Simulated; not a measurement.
C2H8InN⁺, that is InH2(NMe2) with one electron fewer. Charge 1, multiplicity 2. Geometry B3LYP-D4/def2-SVP, that of the neutral singlet; atoms count from 1.

```xyz
12

In    1.148    1.072   -1.346
H     0.419    2.548   -1.860
H     2.647    0.316   -1.739
N     0.013    0.013   -0.006
C     0.418   -1.257    0.553
C    -1.283    0.449    0.461
H     0.468   -1.226    1.663
H     1.414   -1.554    0.187
H    -0.289   -2.073    0.294
H    -1.556    1.424    0.026
H    -2.087   -0.270    0.197
H    -1.311    0.559    1.567
```

In the def2 sets In takes a core potential; there is no spin–orbit coupling.

Q: Estimate the Mulliken populations from the PBE0/def2-TZVP orbitals of the program.

A: 
```csv
atom,charge (e),spin (α − β)
In1,0.49,0.01
H2,0.02,-0.01
H3,0.02,-0.01
N4,-0.09,0.86
C5,-0.32,-0.05
C6,-0.32,-0.05
H7,0.21,0.06
H8,0.19,0.00
H9,0.21,0.06
H10,0.19,0.00
H11,0.21,0.06
H12,0.21,0.06
```
Mulliken values and Mayer orders depend strongly on the basis.

Q: Where does the spin sit?

A: Summed by element: In 0.01, H 0.23, N 0.86, C -0.10, of 1 unpaired in all. Largest on single atoms: N4 0.86, H9 0.06, H11 0.06.

Q: And the Mayer bond orders between bonded heavy atoms (over 0.3)?

A: In1–N4 0.66 (2.05 Å); N4–C5 1.00 (1.44 Å); N4–C6 1.00 (1.44 Å).
